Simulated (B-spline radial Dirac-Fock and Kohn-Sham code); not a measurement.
Magnetic form factor of the 6d shell of Th

System: the free thorium atom, [Rn] 6d2 7s1 7p1 (not the ground configuration).

Input of the calculation (task.json; shells as n, l, electrons):

```json
{"items": [{
  "Z": 90,
  "q": 0,
  "cfg": [[1, 0, 2], [2, 0, 2], [2, 1, 6], [3, 0, 2], [3, 1, 6], [3, 2, 10], [4, 0, 2], [4, 1, 6], [4, 2, 10], [4, 3, 14], [5, 0, 2], [5, 1, 6], [5, 2, 10], [6, 0, 2], [6, 1, 6], [6, 2, 2], [7, 0, 1], [7, 1, 1]],
  "A": 232,
  "rrms": 5.7848,
  "do": ["scatter"],
  "s": [0.0, 0.05, 0.1, 0.15, 0.2, 0.25, 0.3, 0.35, 0.4, 0.45, 0.5, 0.6, 0.7, 0.8, 0.9, 1.0, 1.1, 1.2, 1.4, 1.6, 1.8, 2.0, 2.5, 3.0, 3.5, 4.0, 5.0, 6.0],
  "pz": [0, 0.1, 0.2, 0.3, 0.4, 0.5, 0.6, 0.8, 1.0, 1.2, 1.4, 1.6, 1.8, 2.0, 2.5, 3.0, 4.0, 5.0, 7.0, 10.0, 15.0, 20.0, 30.0, 40.0, 60.0, 100.0],
  "hv_scatter": [1000, 5000, 8047.8, 30000, 50000, 100000, 200000, 500000]
}]}
```

Command: `python xray_run.py task.json out`

Model: Dirac-Fock orbitals of the configuration average with a finite nucleus. Program: an atomic code on a B-spline grid. ⟨j_K⟩ is the integral of the 6d radial density with the spherical Bessel function j_K(4πsr), s = sin θ/λ.

```tsv
s (Å⁻¹)	⟨j0⟩	⟨j2⟩	⟨j4⟩
0	1.0000	0.0000	0.0000
0.05	0.8235	0.0676	0.0022
0.1	0.4600	0.1813	0.0230
0.15	0.1602	0.2260	0.0643
0.2	0.0067	0.1937	0.1009
0.25	-0.0383	0.1293	0.1156
0.3	-0.0318	0.0687	0.1085
0.35	-0.0110	0.0264	0.0885
0.4	0.0070	0.0030	0.0643
0.45	0.0173	-0.0064	0.0419
0.5	0.0204	-0.0072	0.0239
0.6	0.0144	0.0008	0.0033
0.7	0.0050	0.0080	-0.0022
0.8	-0.0009	0.0102	-0.0007
0.9	-0.0028	0.0086	0.0026
1	-0.0020	0.0056	0.0051
1.1	-0.0003	0.0027	0.0060
1.2	0.0013	0.0007	0.0058
1.4	0.0029	-0.0008	0.0035
1.6	0.0026	-0.0002	0.0012
```

Radial moments of the shell: ⟨r²⟩ = 10.58, ⟨r⁴⟩ = 196.4, ⟨r⁶⟩ = 6095 in powers of bohr.
